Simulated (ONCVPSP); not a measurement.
Varying the ONCV potential for uranium

Base potential:

```json
{
 "Element": "U (Z = 92)",
 "Generator": "ONCVPSP 4.0.1",
 "Type": "optimised norm-conserving Vanderbilt (ONCV)",
 "Functional": "LDA (Perdew-Wang 92)",
 "Relativity": "scalar-relativistic",
 "Frozen core": "[Xe] 4f14 5d10",
 "Valence charge": "14",
 "Reference configuration": "5f4 6s2 6p6 7s2",
 "Partial waves": "6s+7s: rc 2.40 bohr, ncon 4, nbas 8, qcut 5.9 1/bohr, 2 projectors; 6p: rc 2.20 bohr, ncon 4, nbas 8, qcut 6.3 1/bohr, 3 projectors, debl 3.7 Ha; d scattering state at 0.26 Ha: rc 1.95 bohr, ncon 4, nbas 8, qcut 5.2 1/bohr, 2 projectors, debl 0.8 Ha; 5f: rc 1.25 bohr, ncon 3, nbas 6, qcut 8.9 1/bohr, 2 projectors, debl 1.5 Ha",
 "Local potential": "polynomial inside 1.05 bohr (lpopt 5, dvloc0 -1 Ha)",
 "Core correction": "Teter function, fcfact 2.25, rcfact 1.65"
}
```

In the d channel the program set the typed energies aside and used 0.050, 0.850 Ha.

All-electron outer shells of the reference configuration (LDA (PZ), scalar-relativistic, ld1.x):

```tsv
shell	level (eV)	outermost node (bohr)	outermost maximum (bohr)
6s	-45.57	0.78	1.35
6p	-21.45	0.89	1.63
7s	-4.00	1.77	3.55
5f	-0.95	0.44	1.08
```

Cutoffs, loose and tight: the cutoffs (Ha) at which the residual kinetic energy of the hardest occupied pseudo-wave falls to 1 and 0.1 mHa per electron. They do not see the model core or the augmentation charge, which bear on the density cutoff. Test errors are all-electron minus pseudo excitation energies from the reference, over the configurations 5f3 6s2 6p6 6d1 7s2; 5f3 6s2 6p6 6d1 7s1; 5f3 6s2 6p6 6d1 7s0; 5f2 6s2 6p6 6d2 7s1. A dash means not determined; rows that change the core or the reference have their own tests.

A true bound ghost makes a file unfit for plane-wave use even where its test errors are small: the radial tests pick states by their node count and pass the ghost by.

| change | outcome | cutoff, loose | cutoff, tight | bound ghosts | GHOST(+) flags above zero | largest test error (meV) |
| --- | --- | --- | --- | --- | --- | --- |
| base | generated, projector energies reset by the program | 66 Ha | 136 Ha | s, p | d | 4 of 4 tests not solved or not reliable |
| functional PBE | generated, projector energies reset by the program | 67 Ha | 136 Ha | s, p | d | 4 of 4 tests not solved or not reliable |
| d: nbas 9 | generated, projector energies reset by the program | 66 Ha | 136 Ha | s, p | d | 4 of 4 tests not solved or not reliable |
| core correction Teter function, fcfact 5.5, rcfact 1.4 | generated, projector energies reset by the program | 66 Ha | 136 Ha | s, p | d | 4 of 4 tests not solved or not reliable |
| core correction Teter function, fcfact 2.25, rcfact 2.1 | generated, projector energies reset by the program | 66 Ha | 136 Ha | s, p | d | 4 of 4 tests not solved or not reliable |
| f: nproj 1 | generated, projector energies reset by the program | 66 Ha | 136 Ha | s, p | d | 4 of 4 tests not solved or not reliable |
| s: qcut 8; p: qcut 8.5; d: qcut 7; f: qcut 12 | failed: ERROR pspot: first pseudo wave function has node, program will stop | – | – | – | – | – |
| d: qcut 3.7 | generated, projector energies reset by the program | 66 Ha | 136 Ha | s, p | d | 4 of 4 tests not solved or not reliable |
| reference 5f2.5 6s2 6p6 6d1.5 7s2; wave d scattering state at 0.26 Ha: rc 1.95 bohr, ncon 4, nbas 8, qcut 5.2 1/bohr, 2 projectors, debl 0.8 Ha becomes 6d: rc 1.95 bohr, ncon 4, nbas 8, qcut 5.2 1/bohr, 2 projectors, debl 0.8 Ha | generated | 83 Ha | 139 Ha | s, p | d, f | -170 |
| core correction Teter function, fcfact 2.5, rcfact 1.65 | generated, projector energies reset by the program | 66 Ha | 136 Ha | s, p | d | 4 of 4 tests not solved or not reliable |

Q: What comes out with this change to the base: all radii but the core radius scaled by about 1.08 (s 2.60, p 2.38, d 2.10, f 1.34 bohr); local potential polynomial inside 1.14 bohr (lpopt 5, dvloc0 -1 Ha)?

A: outcome: generated, projector energies reset by the program; cutoff, loose: 43 Ha; cutoff, tight: 97 Ha; bound ghosts: s; GHOST(+) flags above zero: p, d; largest test error (meV): 4 of 4 tests not solved or not reliable.

Q: What comes out with this change to the base: d: rc 2.92?

A: outcome: generated, projector energies reset by the program; cutoff, loose: 66 Ha; cutoff, tight: 136 Ha; bound ghosts: s, d, p; GHOST(+) flags above zero: none; largest test error (meV): 4 of 4 tests not solved or not reliable.

Q: What comes out with this change to the base: p: qcut 5.5?

A: outcome: generated, projector energies reset by the program; cutoff, loose: 66 Ha; cutoff, tight: 136 Ha; bound ghosts: s; GHOST(+) flags above zero: p, d; largest test error (meV): 4 of 4 tests not solved or not reliable.

Run times: 13 timed runs behind this (1 unconverged or failed) lasted 0.45 to 9.3 s of wall time each (median 7.3 s), on one thread (processor not recorded).
